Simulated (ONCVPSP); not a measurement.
**Logarithmic derivatives: copper, ONCV**

| Quantity | Value |
| --- | --- |
| Element | Cu (Z = 29) |
| Generator | ONCVPSP 4.0.1 |
| Type | optimised norm-conserving Vanderbilt (ONCV) |
| Functional | PBEsol |
| Relativity | scalar-relativistic |
| Frozen core | [Ne] |
| Valence charge | 19 |
| Reference configuration | 3s2 3p6 3d10 4s1 |
| Partial waves | 3s+4s: rc 1.20 bohr, ncon 4, nbas 7, qcut 12.5 1/bohr, 2 projectors; 3p: rc 1.15 bohr, ncon 4, nbas 7, qcut 12.5 1/bohr, 3 projectors, debl 1.5 Ha; 3d: rc 1.15 bohr, ncon 4, nbas 8, qcut 15.5 1/bohr, 2 projectors, debl 1.1 Ha |
| Local potential | polynomial inside 0.90 bohr (lpopt 5, dvloc0 0 Ha) |
| Core correction | Teter function, fcfact 5.5, rcfact 1.05 |

In the p channel the program set the typed energies aside and used -2.646, 0.250, 1.750 Ha.

The phase is arctan(r·R′/R) of the radial function R(r), unwrapped; energies in Ha, scanned from -6 to 5 Ha. A pole is an energy at which the radial function vanishes at the test radius. The pseudo phase is shifted by a multiple of π to meet the all-electron one at the reference energy, and phase errors are pseudo minus all-electron; the curves can meet again beyond the range given. Levels narrower than the energy grid can be missing from the lists of poles.

Question: For each channel, where are the poles, and over which energies does the pseudopotential scatter like the atom?

Answer:

```json
{"channel": "s", "radius (bohr)": "1.21", "reference energy (Ha)": "-0.17", "poles, all-electron": "-3.50", "poles, pseudo": "-3.50", "unbroken range about the reference energy with phases within 0.05 rad": "the whole range", "phase error 1 Ha above the reference energy (rad)": "+0.000"}
{"channel": "p", "radius (bohr)": "1.16", "reference energy (Ha)": "-2.65", "poles, all-electron": "-1.57", "poles, pseudo": "-1.57", "unbroken range about the reference energy with phases within 0.05 rad": "the whole range", "phase error 1 Ha above the reference energy (rad)": "-0.000"}
{"channel": "d", "radius (bohr)": "1.16", "reference energy (Ha)": "-0.19", "poles, all-electron": "1.10", "poles, pseudo": "1.10", "unbroken range about the reference energy with phases within 0.05 rad": "the whole range", "phase error 1 Ha above the reference energy (rad)": "-0.000"}
```

Phases in the s channel:

```csv
E (Ha),all-electron,pseudo
-5.96,0.898,0.898
-5.40,0.493,0.493
-4.84,-0.564,-0.564
-4.28,-1.270,-1.270
-3.72,-1.516,-1.516
-3.16,-1.637,-1.637
-2.60,-1.716,-1.716
-2.04,-1.781,-1.781
-1.48,-1.841,-1.841
-0.92,-1.906,-1.906
-0.36,-1.981,-1.981
0.20,-2.077,-2.077
0.76,-2.210,-2.210
1.32,-2.406,-2.406
1.88,-2.706,-2.706
2.44,-3.125,-3.125
3.00,-3.564,-3.565
3.56,-3.899,-3.900
4.12,-4.118,-4.119
4.68,-4.261,-4.262
```

The ONCVPSP run behind this took 3.6 s of wall time on one thread (processor not recorded).
